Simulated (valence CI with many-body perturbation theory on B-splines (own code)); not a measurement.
## Og V: one-electron terms

Method: valence CI with perturbative core correlation (CI+MBPT): four valence electrons over a frozen Dirac-Fock core [Rn] 5f14 6d10, radial functions for each j: 11 s, 11 p, 9 d, 7 f, 5 g, 2 h, 1 i, with the one-electron correlation potential Σ1 (screened to all orders), the two-electron term Σ2, the three-electron term Σ3, Breit, model QED; selected single and double excitations, second order for the rest, scaled by the run's own slope (own B-spline code, finite nucleus).

No measured levels were compared; by estimate levels hold to about 250 cm⁻¹ or 0.2 % of their energy and the worst to 1 %, as in measured heavy ions of charge 2 to 7. Core correlation moves these levels by up to 8000 cm⁻¹, and in measured spectra 5 to 20 % of such shifts remained as error; rates that hang on mixing are uncertain with them. Only levels of the ground parity were solved; by the run's estimate the other parity begins above the list, which can be wrong where configurations are misplaced. The start configuration was taken from a lighter ion of the sequence.

These are the spectroscopic orbitals of the CI (the correlating ones are not listed), shaped by the core and the other valence electrons. h is the expectation value of the core's Dirac-Fock operator, without the valence repulsion; Σ1 is computed up to l = 3 at one energy for each symmetry, that of its lowest orbital but kept below the first core excitation, so for empty shells it is not the orbital's own correlation shift; Breit and QED include the response of the core.

```csv
Orbital,h (hartree),Σ1 (cm⁻¹),Breit (cm⁻¹),QED (cm⁻¹),⟨r⟩ (bohr)
7s1/2,-3.8662,-18164,1030,1078,1.750
8s1/2,-1.9632,-3742,264,252,3.578
9s1/2,-1.2084,-1416,109,105,6.003
10s1/2,-0.82335,-718,58.4,55.7,8.994
7p1/2,-3.2835,-15870,1502,206,1.951
8p1/2,-1.7304,-3081,369,46.6,4.015
9p1/2,-1.0938,-1281,163,21.3,6.590
10p1/2,-0.75749,-677,90.2,11.7,9.747
7p3/2,-2.6774,-10024,267,139,2.444
8p3/2,-1.5065,-2426,85.6,42.8,4.659
9p3/2,-0.98135,-1082,58.3,21.0,7.391
10p3/2,-0.69282,-594,33.6,12.0,10.69
7d3/2,-1.9935,-4196,96.6,-18.9,3.231
8d3/2,-1.204,-1475,43.7,-8.2,5.761
9d3/2,-0.81655,-742,24.4,-4.4,8.843
7d5/2,-1.9312,-3621,30.0,-6.9,3.358
8d5/2,-1.1749,-1322,14.4,-3.0,5.918
9d5/2,-0.80041,-677,9.3,-1.6,9.031
6f5/2,-2.1447,-7883,-131,-41.4,2.505
7f5/2,-1.2579,-2091,-42.4,-17.0,5.223
6f7/2,-2.1313,-6935,-177,-32.4,2.538
7f7/2,-1.2501,-1844,-62.1,-13.0,5.263
5g7/2,-1.1359,,-6.3,-0.4,5.277
5g9/2,-1.1374,,-6.7,-0.3,5.268
```

Among the shells of the start configuration 7s2 7p2, Σ1 is largest in size for 7s1/2, where it is 2.1 % of h.

Lowest root of each symmetry, sizes in configuration state functions:

```
J  Parity  Roots  Reference  Variational  Second order  Change by selected CI (cm⁻¹)  Change by second order (cm⁻¹)
0    even      1         24         2769        119154                         -5715                            -17
1    even      1         54         8283        389773                         -4876                            -27
2    even      1         61        11010        588983                         -5296                            -40
```

Cost: the calculation behind this needed 1.9 min (wall time) on one thread of Intel Xeon at 2.3 GHz. The host was shared with other jobs.
